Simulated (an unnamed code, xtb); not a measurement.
Two isomers of CH10GeSSi2

Structure I is `[SiH3]C[SiH2][S][GeH3]`, a singlet and structure II is `S[SiH2][SiH2][CH2][GeH3]`, a singlet. Both are isolated molecules in the gas phase, relaxed with PBE-D3(BJ)/def2-SVP, each in the lowest conformer that the search found.

Runs give these differences E(II) − E(I): GFN2-xTB +29.1 kcal/mol; HF/STO-3G +14.4 kcal/mol (at GFN2-xTB geometries); r2SCAN-D4/def2-SVP +16.2 kcal/mol (at GFN2-xTB geometries).

Problem. Estimate E(II) − E(I) at the level CCSD(T)/def2-SVP + ΔMP2/def2-TZVPP.

Solution. Calculated at CCSD(T)/def2-SVP + ΔMP2/def2-TZVPP: E(II) − E(I) = +15.9 kcal/mol, so structure I lies lower.

The same difference at several levels:

| level | geometry | E(II) − E(I) (kcal/mol) | departure from the last row (kcal/mol) | job, with rough time for the two |
| --- | --- | --- | --- | --- |
| GFN2-xTB | GFN2-xTB | +29.1 | +13.1 | optimisation |
| HF/STO-3G | GFN2-xTB | +14.4 | −1.5 | single point, 0.88 s |
| r2SCAN-D4/def2-SVP | GFN2-xTB | +16.2 | +0.3 | single point, 7.8 s |
| PBE-D3(BJ)/def2-SVP | PBE-D3(BJ)/def2-SVP | +13.2 | −2.8 | optimisation, 1.8 min |
| HF/def2-SVP | PBE-D3(BJ)/def2-SVP | +18.7 | +2.8 | part of the CCSD(T) run |
| MP2/def2-SVP | PBE-D3(BJ)/def2-SVP | +17.3 | +1.4 | part of the CCSD(T) run |
| CCSD(T)/def2-SVP | PBE-D3(BJ)/def2-SVP | +15.8 | −0.2 | single point |
| CCSD(T)/def2-SVP + ΔMP2/def2-TZVPP | PBE-D3(BJ)/def2-SVP | +15.9 |  | single point, 1.9 min |

As drawn, II has 1 Si–Si, 1 C–Ge, 1 S–H in place of 1 C–Si, 1 Ge–S, 1 Si–H.

None of the levels shown reverses the order. The largest departure from CCSD(T)/def2-SVP + ΔMP2/def2-TZVPP is that of GFN2-xTB, 13.1 kcal/mol. The last row adds to CCSD(T) the change of the MP2 difference between the two basis sets, here +0.2 kcal/mol.

With thermal terms from frequencies at re-optimised GFN2-xTB minima (ideal gas, soft modes damped towards free rotors, one conformer each, 298.15 K, 1 atm): on the last row, ΔE + ΔZPE = +15.5, ΔH = +15.7, ΔG = +15.2 kcal/mol.

The correlated steps freeze 25 core orbitals; the filled d shell of Ge is correlated, in a basis made for valence electrons. Codes used: unnamed code, xtb 6.7.1; the last row on 4 threads of Arm Neoverse N1 on a shared host.
